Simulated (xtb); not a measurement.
Someone meant to run GFN2-xTB in xtb on O2Ti (SMILES [O]=[Ti]=[O]), singlet, geometry from GFN2-xTB (such geometries of metal compounds can be far from the true shape), atoms displaced at random by about 0.06 Å a coordinate.

xtb was given this input:
```
$ xtb mol.xyz --gfn 2 --chrg 0 --uhf 0 --opt --iterations 3 --json

# file mol.xyz
3

Ti     0.12191814     0.03858970     0.28335298
O      0.71316965     0.14092099    -1.35085077
O     -1.33995527    -0.20004707     0.52455870
```

The log (banner, timings and long lists left out):

```
          :  -> wf. convergence          0.1000000E-03 e    :
          :  Broyden damping             0.4000000          :
          :  net charge                          0          :
          :  unpaired electrons                  0          :
          ...................................................

 iter      E             dE          RMSdq      gap      omega  full diag
   1     -9.6196981 -0.961970E+01  0.239E+01    1.06       0.0  T
   2     -9.6635175 -0.438194E-01  0.122E+01    2.55       1.0  T
   3     -9.6067565  0.567610E-01  0.700E+00    0.78       1.0  T

   *** convergence criteria cannot be satisfied within 3 iterations ***

         #    Occupation            Energy/Eh            Energy/eV
      -------------------------------------------------------------
         1        2.0000           -0.7287226             -19.8296
         2        2.0000           -0.6493800             -17.6705
         3        2.0000           -0.4920360             -13.3890
         4        2.0000           -0.4648384             -12.6489
         5        2.0000           -0.4558128             -12.4033
         6        2.0000           -0.4305985             -11.7172
         7        2.0000           -0.4251187             -11.5681
         8        2.0000           -0.4085657             -11.1176 (HOMO)
ERROR STOP

Error termination. Backtrace:
         9        0.0000           -0.3799480             -10.3389 (LUMO)
        10                         -0.3440095              -9.3610
        11                         -0.3273273              -8.9070
        12                         -0.2820041              -7.6737
        13                         -0.2280912              -6.2067
       ...                                ...                  ...
        17                          0.3752322              10.2106
      -------------------------------------------------------------
                  HL-Gap            0.0286177 Eh            0.7787 eV
             Fermi-level           -0.3942569 Eh          -10.7283 eV

########################################################################
[ERROR] Program stopped due to fatal error
-3- Single point calculation terminated
-2- xtb_calculator_singlepoint: Electronic structure method terminated
-1- scf: Self consistent charge iterator did not converge
########################################################################

abnormal termination of xtb
```

**Question.** What went wrong, and how is it mended?

**Answer.** --iterations 3 is too few SCF cycles. The run doesn't converge: `-1- scf: Self consistent charge iterator did not converge`. Mend: leave the default.
```diff
-$ xtb mol.xyz --gfn 2 --chrg 0 --uhf 0 --opt --iterations 3 --json
+$ xtb mol.xyz --gfn 2 --chrg 0 --uhf 0 --opt --json
```
The mended run converges to -9.64778 Eh.
